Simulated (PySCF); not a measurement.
Input for PySCF, for the neopentane cation set to a quartet. This is an excited spin state (the ground state is a doublet), at a geometry not relaxed for it:
```python
from pyscf import gto, scf, mp

mol = gto.M(
    atom='''
C    -0.342155   -0.440932    1.424642
C     0.000000   -0.000000    0.000000
C     0.140297    1.523020   -0.042687
C    -1.116514   -0.436182   -0.950914
C     1.318372   -0.645907   -0.431040
H    -1.277917    0.008553    1.749940
H    -0.446243   -1.522623    1.475778
H     0.441015   -0.139505    2.116951
H     0.383913    1.856752   -1.049057
H    -0.788353    2.001456    0.260981
H     0.930579    1.853398    0.627991
H    -2.063690    0.013373   -0.660635
H    -1.232017   -1.517803   -0.934797
H    -0.891425   -0.131331   -1.970672
H     1.238762   -1.730619   -0.407259
H     2.126021   -0.347501    0.233913
H     1.579354   -0.344148   -1.443135
''',
    basis='6-31g',
    charge=1,
    spin=3,
    verbose=4,
)

mf = scf.UHF(mol)
mf.kernel()

pt = mp.MP2(mf)
pt.kernel()
print('E(MP2) = %.10f' % pt.e_tot)
mf.analyze()
```

### Question
What SCF-reference <S^2> does MP2/6-31G (PySCF) give?

### Answer
3.771

### Question
Estimate the number of basis functions that MP2/6-31G returns for this input.

### Answer
69

### Question
What MP2 correlation energy does MP2/6-31G give?

### Answer
-0.4767 Eh

### Question
What SCF-reference HOMO energy does MP2/6-31G give?

### Answer
-5.25 eV

### Question
What total energy does MP2/6-31G give?

### Answer
-195.9083 Eh

### Question
Give the nuclear repulsion energy at the level MP2/6-31G.

### Answer
199.2709 Eh

These values belong to the quartet state on which the SCF converged, which isn't shown to be the lowest quartet.
